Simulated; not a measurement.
One start relaxed at several levels (unnamed code in 6-31G; correlated levels with the program's default frozen cores; the program runs unrestricted): SiH5, start shape: trigonal bipyramidal.

```xyz
6

Si     0.0000     0.0000     0.0000
H      0.0000     0.0000     1.3980
H      0.0000     0.0000    -1.3980
H      1.3980     0.0000     0.0000
H     -0.6990     1.2107     0.0000
H     -0.6990    -1.2107     0.0000
```
Charge 0, spin multiplicity 2.

FCI started from a stationary point reached with frozen-core CCSD(T)/6-31G. The start has about D3h symmetry, which a relaxation tends to keep; saddle points are then followed down their imaginary modes, and whether a run stops on one can hang on numerical noise. Bonds are judged by distance (1.2 times the sum of covalent radii, 1.32 for bridging hydrogen, 1.5 where pieces are held stiffly; atoms across a flat four-ring of two O, N, S or halogen bridges, and doubly bridged s-block atoms, are not joined).

The multiplicity alone is fixed; the levels may sit in different spatial states.

| level | first stationary point | lowering from it (kcal/mol) | final structure | point group | Si–H bonds (Å) | lowest mode (cm⁻¹) | rough cost (core-s, shared machine) |
|---|---|---|---|---|---|---|---|
| HF | first-order saddle, 1325i cm⁻¹ | 30.0 | separated H4Si + H (closest contact H···H 4.1 Å), [H].[SiH4] | C3v | 1.492 | 29 | 20 |
| PBE | minimum | 0.0 | same bonds, trigonal bipyramidal | D3h | 1.528 to 1.633 | 222 | 10 |
| MP2 | first-order saddle, 1131i cm⁻¹ | 26.5 | separated H4Si + H (closest contact H···H 3.9 Å), [H].[SiH4] | C3v | 1.504 to 1.505 | 37 | 30 |
| CCSD(T) | first-order saddle, 848i cm⁻¹ | 21.6 | separated H4Si + H (closest contact H···H 3.9 Å), [H].[SiH4] | C3v | 1.515 to 1.516 | 38 | 90 |
| FCI | first-order saddle, 839i cm⁻¹ | 21.3 | separated H4Si + H (closest contact H···H 3.9 Å), [H].[SiH4] | C3v | 1.516 | 39 | 10000 (from a pre-relaxed start) |

HF: At the end point <S²> = 0.75.
HF, MP2, CCSD(T), FCI: At the end point: Which piece holds the spin is not read from the run.
HF, MP2, CCSD(T), FCI: At the end point: Distances between the pieces and their soft modes are only loosely converged.
PBE: At the end point <S²> = 0.76.
MP2, CCSD(T): At the end point <S²> of the reference = 0.75.
FCI: Full CI is exact only within this basis and frozen core, and gives the lowest state of the symmetry of its starting determinant.
